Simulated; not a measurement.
The numbers below are computed, except where a source is named.
The plutonium ion Pu3+, 91 electrons, occupied as [Rn] 5f5. Level of theory: scalar-relativistic Kohn-Sham, SCAN, spin-unpolarised, spherical densities, finite nucleus; meta-GGA in the generalised Kohn-Sham scheme; Fermi nuclear charge, rms radius 5.8948 fm (a radial shooting solver on a logarithmic mesh with Libxc functionals).

Normalised radial functions P(r) = r R(r), r in bohr:

r,4f
0.001591,0.0000
0.002551,0.0000
0.004057,0.0000
0.006505,0.0001
0.01035,0.0005
0.01645,0.0025
0.02638,0.0127
0.04195,0.0561
0.06726,0.2156
0.107,0.6364
0.1715,1.3533
0.2727,1.7986
0.4338,1.3257
0.6954,0.4450
1.106,0.0534
1.773,0.0014
2.82,0.0000
4.521,0.0000
7.191,0.0000

4f: eigenvalue -447.78 eV, 0 radial nodes, <r> = 0.341 bohr, 90 % of the charge inside 0.526 bohr.

Empty levels of this run are not shown, since the potential may be unsettled where no density lies.

The run behind this needed 0.12 s of wall time on one thread (processor not recorded).
